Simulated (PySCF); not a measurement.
These are PBE-D3(BJ)/def2-TZVP // PBE0-D3(BJ)/def2-SVP in PySCF values and carry that method's errors. Isolated molecules, 0 K electronic values unless said otherwise. One relaxed conformer stands for a flexible species; it need not be the lowest. Excitations are Tamm–Dancoff values on a coarser integration grid. The basis has no diffuse functions, so Rydberg states are missing or too high.

Reference species (SMILES): `Bc1ccccc2cccc1-2` (neutral, multiplicity 1).

- T1 excitation (TDA): 1.33 eV
- S1 oscillator strength: 0.013
- S1–T1 gap (TDA): 0.46 eV

Changed species: `c1cc2-c(ccccc2)c1B`.

Give the shifts of the T1 excitation (TDA), S1 oscillator strength and S1–T1 gap (TDA).

the T1 excitation (TDA) rises by 0.79 eV, to 2.12 eV; the S1 oscillator strength hardly moves; the S1–T1 gap (TDA) falls by 0.08 eV, to 0.38 eV.
